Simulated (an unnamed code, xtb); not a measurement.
One start relaxed at several levels (xtb for GFN2-xTB, else the unnamed code in def2-TZVP; the unnamed code runs restricted): [Ge3H7]+ (intended: bonds 2 Ge–Ge, 7 Ge–H), every atom displaced at random, sigma 0.40 A.

```xyz
10

Ge    -0.5419     1.6099    -1.0724
Ge     0.3812     0.3702    -0.5541
Ge    -0.1977    -1.9843     2.1407
H      1.0611     2.4444    -2.5273
H     -0.5334     2.9364    -0.6605
H     -2.2116     2.0193    -2.2189
H      0.9409    -1.2683    -1.5337
H      2.0325    -2.4982     1.5885
H     -0.5388    -3.1913     2.3389
H     -0.3924    -0.4380     2.4989
```
Charge +1, spin multiplicity 1.

Bonds are judged by distance (1.2 times the sum of covalent radii, 1.32 for bridging hydrogen, 1.5 where pieces are held stiffly; atoms across a flat four-ring of two O, N, S or halogen bridges, and doubly bridged s-block atoms, are not joined).

```csv
level,first stationary point,lowering from it (kcal/mol),final structure,point group,Ge–Ge bonds (Å),Ge–H bonds (Å),lowest mode (cm⁻¹),"rough cost (core-s, shared machine)"
GFN2-xTB,minimum,0.0,same bonds,C1,2.487,1.501 to 1.569,28,-
PBE,very flat minimum (lowest mode 13 cm⁻¹; its symmetry is not resolved),0.0,same bonds,C2,2.470,1.534 to 1.559,13,300
B3LYP (VWN5),minimum,0.0,same bonds,(withheld),(withheld),(withheld),22,700
```

Task: Estimate the withheld B3LYP (VWN5) entries.

Result: 
- B3LYP (VWN5), point group: C2 (a flat minimum, lowest mode 22 cm⁻¹, so the symmetry is only loosely fixed)
- B3LYP (VWN5), Ge–Ge bonds (Å): 2.489
- B3LYP (VWN5), Ge–H bonds (Å): 1.526 to 1.550
